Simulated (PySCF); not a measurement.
Geometry:
```
atom   x (Å)   y (Å)   z (Å)
 Sn1   0.290  -0.012   0.240
  C2  -0.077  -0.034   2.346
  C3  -1.569   0.039   2.638
  H4   0.471   0.816   2.782
  H5   0.377  -0.955   2.743
  H6  -1.758   0.028   3.724
  H7  -2.015   0.959   2.232
  H8  -2.109  -0.814   2.200
  C9   2.171   0.023  -0.780
 C10   1.982   0.044  -2.290
 H11   2.735  -0.862  -0.447
 H12   2.714   0.911  -0.421
 H13   2.955   0.059  -2.807
 H14   1.435  -0.843  -2.643
 H15   1.420   0.933  -2.615
 N16  -0.745   1.598  -0.463
 C17  -1.629   2.126  -1.085
 O18  -2.472   2.688  -1.673
 N19  -0.713  -1.627  -0.492
 C20  -1.465  -2.220  -1.217
 O21  -2.186  -2.841  -1.900
```

A single conformation, no solvent, scalar relativity only through the core potential, one averaged value for each set of equivalent atoms. Geometry from PBE0-D3(BJ)/def2-SVP; B3LYP/pcSseg-1 (def2-TZVP on Sn) with gauge-including orbitals; PySCF 2.14.

Shifts are taken against calculated references (same method and geometry level): $^{13}$C and $^{1}$H vs TMS; $^{15}$N against NH3; H2O for $^{17}$O.

```json
{"atoms": "O18/O21", "nucleus": "$^{17}$O", "count": "2", "δ (ppm)": "?"}
{"atoms": "H6/H7/H8/H13/H14/H15", "nucleus": "$^{1}$H", "count": "6", "δ (ppm)": "1.49"}
{"atoms": "C3/C10", "nucleus": "$^{13}$C", "count": "2", "δ (ppm)": "10.3"}
{"atoms": "N16/N19", "nucleus": "$^{15}$N", "count": "2", "δ (ppm)": "43.0"}
{"atoms": "C2/C9", "nucleus": "$^{13}$C", "count": "2", "δ (ppm)": "16.1"}
{"atoms": "H4/H5/H11/H12", "nucleus": "$^{1}$H", "count": "4", "δ (ppm)": "1.06"}
{"atoms": "C17/C20", "nucleus": "$^{13}$C", "count": "2", "δ (ppm)": "?"}
```

Complete the table.

## Answers


- C17/C20: 130.8 ppm, carbon bonded to N, O
- O18/O21: 135.3 ppm, oxygen bonded to C

Sn is described by an effective core potential, so it has no shielding of its own here; spin–orbit effects on the atoms bonded to it, which can be large, are absent, and the values of these neighbours are rough. Shifts are as computed, not scaled to solution data. Of 1309 compounds with measured shifts, 239 miss one by over three times the rms of a fit or turn the order of signals round; such compounds aren't used in these exercises. Experimental scales use liquid or dissolved standards, which lie at an offset from isolated NH3 (liquid NH3: subtract about 20 ppm) and H2O (liquid H2O: subtract about 36 ppm).

Timing: the B3LYP/pcSseg-1 Sn:def2-TZVP NMR shielding run behind this (21 atoms in its input) took 1.9 min of wall time on one thread of Arm Neoverse N1, with a peak memory of 1.5 GiB. The host was shared, so the time is rough.
